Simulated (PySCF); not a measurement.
C3H12Si3, charge +1, doublet, at a GFN2-xTB geometry (a state made from the parent by changing its charge; the spin is typed, not shown lowest).

Input for PySCF:
```python
from pyscf import gto, scf, cc

mol = gto.Mole()
mol.atom = '''
    C    -0.711681    1.233511   -1.076363
    Si    1.075430    1.436871   -0.474767
    C     1.879433   -0.288957   -0.162399
    Si    0.751149   -1.442399    0.895441
    C    -1.014450   -1.454751    0.202947
    Si   -1.909096    0.261373    0.097415
    H    -0.728558    0.764500   -2.059418
    H    -1.191884    2.203510   -1.191137
    H     1.873325    1.925383   -1.613171
    H     1.130066    2.225185    0.753348
    H     2.088584   -0.767173   -1.117792
    H     2.838282   -0.161022    0.333363
    H     1.345428   -2.761778    0.617390
    H     0.767606   -0.993062    2.284872
    H    -1.671076   -2.051201    0.833626
    H    -1.030766   -1.918777   -0.782480
    H    -1.954846    0.893350    1.414584
    H    -3.230735    0.120429   -0.511542
'''
mol.basis = 'sto-3g'
mol.charge = 1
mol.spin = 1
mol.verbose = 5
mol.build()

mf = scf.UHF(mol)
mf.kernel()

mycc = cc.CCSD(mf, frozen=17)
mycc.kernel()
et = mycc.ccsd_t()
print('E(CCSD(T)) = %.10f' % (mycc.e_tot + et))
```

Problem. What does this run give for the SCF-reference HOMO energy, SCF-reference Mulliken (on the basis functions themselves) charges in atom order, SCF-reference <S^2>, nuclear repulsion energy?

Solution. 
```json
{
 "SCF-reference HOMO energy": "-13.58 eV",
 "SCF-reference Mulliken (on the basis functions themselves) charges in atom order": "C1 -0.46, Si2 0.80, C3 -0.38, Si4 0.80, C5 -0.46, Si6 0.74, H7 0.06, H8 0.08, H9 -0.06, H10 -0.09, H11 0.12, H12 0.12, H13 -0.06, H14 -0.09, H15 0.08, H16 0.06, H17 -0.14, H18 -0.12",
 "SCF-reference <S^2>": "0.763",
 "nuclear_repulsion_energy": "443.4606 Eh"
}
```

These values belong to the state on which the SCF converged, which isn't shown to be the lowest.

Problem. Roughly what does it cost on one core?

Solution. around 13 core-seconds (rough).
